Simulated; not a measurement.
Al, charge +1, singlet.

The program was given this input:
Input:
```yaml
crystal:
  periodic: [false, false, false]
  atoms:
    - {symbol: Al, position_ang: [0.00000000, 0.00000000, 0.00000000]}
basis:
  gaussian:
    orbitals: cc-pVDZ
hamiltonian:
  xc: pbe0
total_charge: 1
accuracy: high
```

Q: Give the number of basis functions at the level the program with PBE0/cc-pVDZ.

A: 18

Q: Predict the total energy from PBE0/cc-pVDZ.

A: -242.022248 Ha
